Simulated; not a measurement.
Total energies of Mo(C6H5CCH)(CO)3 (C₁₁H₆MoO₃) from the program at B97M-V/def2-TZVP, gas phase (1 Eh = 27.2114 eV = 2625.5 kJ/mol). The reference geometry is relaxed at PBE-D4/def2-SVP.

```csv
atom,x (Å),y (Å),z (Å)
Mo1,-0.5105,0.5392,0.5777
C2,0.6616,-0.6240,-1.1361
C3,0.6516,-0.3873,-2.5428
C4,0.6605,-0.2185,-3.7561
C5,1.6121,0.0230,-0.2805
C6,1.6481,-0.2610,1.1242
C7,0.6960,-1.1444,1.6926
C8,-0.2738,-1.7952,0.8561
C9,-0.3110,-1.5169,-0.5312
H10,0.6542,-0.0521,-4.8247
H11,2.3296,0.7283,-0.7202
H12,2.3881,0.2409,1.7617
H13,0.6997,-1.3341,2.7746
H14,-1.0120,-2.4776,1.2981
H15,-1.0662,-1.9886,-1.1736
C16,-0.0647,2.4586,0.6883
O17,0.2300,3.5874,0.7457
C18,-1.6693,0.8257,2.1463
O19,-2.3433,0.9688,3.0900
C20,-2.0434,1.0689,-0.5487
O21,-2.9373,1.3589,-1.2414
```

```csv
state,geometry,energy (Eh)
charge 0 singlet,reference,-716.92474
charge 1 doublet,reference,-716.64894
charge -1 doublet,reference,-716.94910
charge 0 triplet,relaxed at PBE-D4/def2-SVP,-716.84928
free Mo atom (septet),–,-68.12139
free C atom (triplet),–,-37.85881
free H atom (doublet),–,-0.50030
free O atom (triplet),–,-75.07203
```

In the def2 sets Mo takes a core potential; there is no spin–orbit coupling. Single mean-field runs in def2-TZVP are fitted with def2-universal-jkfit.

Task: Work out the vertical ionisation energy to the doublet.

Result: E(charge 1 doublet) − E(charge 0 singlet) = -716.64894 − (-716.92474) = 0.27580 Eh = 7.50 eV. For comparison, −ε of the highest occupied level is 5.39 eV at this level, 2.11 eV less.

Task: Work out the vertical electron affinity, to the doublet.

Result: E(charge 0 singlet) − E(charge -1 doublet) = -716.92474 − (-716.94910) = 0.02436 Eh = 0.66 eV. The basis lacks diffuse functions, which makes affinities too small.

Task: Give the fundamental gap IE − EA, the Mulliken electronegativity (IE + EA)/2 and the hardness (IE − EA)/2.

Result: From the values in Eh: IE − EA = 0.27580 − 0.02436 = 0.25144 Eh = 6.84 eV; (IE + EA)/2 = 4.08 eV; (IE − EA)/2 = 3.42 eV. The HOMO–LUMO gap of the same run is 2.71 eV, 4.13 eV smaller than the fundamental gap.

Task: Which of the charge 0 states is lowest, and how far above it are the others?

Result: The singlet. triplet: -716.84928 − (-716.92474) = 0.07546 Eh = 198.1 kJ/mol. A quintet, which d6 allows, wasn't run and may lie lower.

Task: What is the binding energy per atom against free atoms?

Result: Atoms: 1 × (-68.12139) + 11 × (-37.85881) + 6 × (-0.50030) + 3 × (-75.07203) = -712.78619 Eh. Binding: -712.78619 − (-716.92474) = 4.13855 Eh = 112.62 eV, or 5.36 eV for each of 21 atoms (no zero-point energy, no counterpoise term).

At B97M-V/def2-TZVP the highest occupied level of the charge -1 doublet lies above zero (up to 1.36 eV). By energy differences its removal costs 0.66 eV (vertical, to the charge 0 singlet, at B97M-V/def2-TZVP); self-interaction error and the lack of diffuse functions both raise the level.

Cost: 4 timed runs behind this (B97M-V/def2-TZVP single point; inputs of 21 atoms) needed 7.5 to 11 s of wall time each, on one NVIDIA H100 GPU, with 2 threads of AMD EPYC 7R13. Launch command: `dft run in.yaml --threads 2 --pin off --events-out ev --progress --plain --max-ram 20480MiB --backend cuda --devices 0, --max-vram 18GiB`. The hosts and some GPUs were shared, so the times are rough. The program was a development build.
